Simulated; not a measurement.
Geometry (Å), basis def2-TZVPD:
```xyz
4

Si    -0.31122    -0.21253     0.78933
F     -1.46859    -1.00062    -0.09876
Cl    -0.44040     1.75731    -0.29805
Cl     1.47419    -1.05255    -0.29971
```

Output of a run of the program:

```
Functional definition: B2PLYP
integrals: 0.24 GiB planned
1063 factors; integrals over basis functions are off by at most 8.0e-4 eV
mean field: 0.79 GiB planned
mean field evaluation 1: about -35628.8563 eV, gradient 1.5e1 eV
mean field evaluation 2: about -35629.0219 eV, gradient 1.6e1 eV
mean field evaluation 4: about -35629.6823 eV, gradient 1.5e0 eV
mean field evaluation 8: about -35629.6949 eV, gradient 5.9e-2 eV
mean field evaluation 16: about -35629.6950 eV, gradient 6.6e-5 eV
mean field -35629.69495184 eV, -1309.3671388056 hartree, gradient 3.9e-6 eV, S^2 0.000000; 0 other end points of the search recorded, 0 dependent functions left out
16 core orbitals not correlated
reference -35629.69510331 eV, -1309.3671443718 hartree; 13, 13 occupied and 146, 146 virtual orbitals, 1063 factors
second order -24.68538209 eV of doubles, -0.00000000 eV of singles
Total energy: -35636.36015647 eV, -1309.6120805579 hartree
```

**Question.** Write an input that produces this run.

**Answer.** Several could match; the one computed here: 
Input:
```yaml
crystal:
  periodic: [false, false, false]
  atoms:
    - {symbol: Si, position_ang: [-0.31122260, -0.21252892, 0.78933338]}
    - {symbol: F, position_ang: [-1.46858888, -1.00061632, -0.09876316]}
    - {symbol: Cl, position_ang: [-0.44040154, 1.75730751, -0.29804621]}
    - {symbol: Cl, position_ang: [1.47419074, -1.05254565, -0.29970667]}
basis:
  gaussian:
    orbitals: def2-TZVPD
hamiltonian:
  xc: {name: B2PLYP}
total_charge: -1
magnetization: {spin_polarized: false}
correlation: {electrons: outside_noble_gas}
```
